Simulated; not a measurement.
Harmonic frequencies (cm⁻¹) at PBE0-D4/def2-TZVP from the program: 50, 81, 280, 295, 309, 396, 482, 572, 590, 656, 709, 773, 829, 942, 947, 1225, 1285, 1460, 1959, 1965, 2206, 2214, 3082, 3146.

Each molecule was computed in one conformer, which needn't be the lowest.

(1) Which molecule is it?
A. `F[CH]([SiH3])[GaH2]`
B. `[CH3][Ga]([F])[SiH3]`
C. `FC[SiH2][GaH2]`
D. `F[CH2][GaH][SiH3]`

Results:

(1) C.

Wall-clock times of runs on species here: PBE0-D4/def2-TZVP vibrational analysis (4 runs), 65 s to 4.1 min each. They ran on 2 to 4 threads of Arm Neoverse V1 or Intel Xeon 6985P-C (where recorded). Some shared hosts; development build.
